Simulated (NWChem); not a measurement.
```tsv
	SMILES	formula	geometry optimised at
A	N1C[SiH2][SiH2][Si@H]1C	C2H11NSi3	PBE-D3(BJ)/def2-SVP
B	CN[Si@H](O)F	CH6FNOSi	PBE0/def2-SVP
C	Cl[Si@H]1OC[SiH2]1	CH5ClOSi2	B3LYP/6-31G* (spherical d)
D	[NH2][Al]([Cl])[Cl]	AlNH2Cl2	PBE0/def2-SVP
```

Q: Rank by dipole moment, lowest first, as NWChem gives it at revPBE/def2-SVP. Flexible species stand in one conformer each, which need not be the lowest.

A: B (0.88 D), A (1.64 D), C (2.20 D), D (2.58 D)
